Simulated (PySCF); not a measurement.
Compound: C₇H₈NP.
Cartesian coordinates in Å at the GFN2-xTB level; atoms count from 1:
```
atom  x, y, z in Å
C1     4.2109    0.4103    0.7527
C2     3.0894    0.0175    0.5746
C3     1.7846   -0.4634    0.3800
C4     0.7889    0.2401   -0.2516
N5    -0.3789   -0.4340   -0.3317
C6    -1.5871    0.1283   -0.8820
C7    -2.3919    0.8615    0.1897
C8    -0.3210   -1.6579    0.2424
P9     1.2073   -2.0612    0.9090
H10    5.1881    0.7586    0.9049
H11    0.8709    1.2278   -0.6706
H12   -1.3150    0.8200   -1.6842
H13   -2.1855   -0.6812   -1.3096
H14   -1.8055    1.6736    0.6134
H15   -3.3004    1.2727   -0.2415
H16   -2.6621    0.1783    0.9916
H17   -1.1998   -2.2791    0.2352
```

PySCF, density fitting, gas phase, GFN2-xTB geometry. The standard run uses grid level 2 after a coarse-grid start, the def2-universal JK fitting basis (with tight functions added where the orbital basis needs them), an energy threshold of 1e-9 Eh and DIIS. The changed runs have no coarse-grid stage.

Problem. Standard PBE0/pcSseg-1: E = -667.018865 Eh, HOMO -6.445 eV, LUMO -0.503 eV, dipole 4.607 D, 16 cycles (coarse-grid cycles included). What changes at PBE0/pcSseg-1 with: level shift 0.1 Eh?

Solution. E = -667.018866 Eh (-0.001 mEh), HOMO -6.445 eV (0.000), LUMO -0.503 eV (0.000), dipole 4.606 D (-0.001), 11 SCF cycles. The result matches the standard run within 0.02 mEh and 0.003 eV; such settings steer the iterations and don't enter the energy expression.

The cycles:
```
cycle   1  E = -666.9677157635  dE =  1.573e+00  |g| = 4.134e-01  |ddm| = 4.126e+00
cycle   2  E = -666.9712352089  dE = -3.519e-03  |g| = 4.422e-01  |ddm| = 1.032e+00
cycle   3  E = -667.0174424713  dE = -4.621e-02  |g| = 7.520e-02  |ddm| = 4.312e-01
cycle   4  E = -667.0187255781  dE = -1.283e-03  |g| = 2.456e-02  |ddm| = 1.009e-01
cycle   5  E = -667.0188286030  dE = -1.030e-04  |g| = 1.231e-02  |ddm| = 2.892e-02
cycle   6  E = -667.0188630379  dE = -3.443e-05  |g| = 3.670e-03  |ddm| = 1.246e-02
cycle   7  E = -667.0188659923  dE = -2.954e-06  |g| = 1.078e-03  |ddm| = 3.797e-03
cycle   8  E = -667.0188663203  dE = -3.280e-07  |g| = 2.539e-04  |ddm| = 1.499e-03
cycle   9  E = -667.0188663428  dE = -2.246e-08  |g| = 9.733e-05  |ddm| = 4.893e-04
cycle  10  E = -667.0188663475  dE = -4.681e-09  |g| = 3.173e-05  |ddm| = 1.864e-04
cycle  11  E = -667.0188663482  dE = -7.099e-10  |g| = 1.476e-05  |ddm| = 7.188e-05
```

Timing: of two timed runs behind this (PBE0/pcSseg-1 NMR shielding; inputs of 17 atoms), the shorter took 33 s of wall time and the longer 36 s, on one thread of Arm Neoverse V1 or Arm Neoverse V2. The hosts were shared with other jobs, which can slow a run.
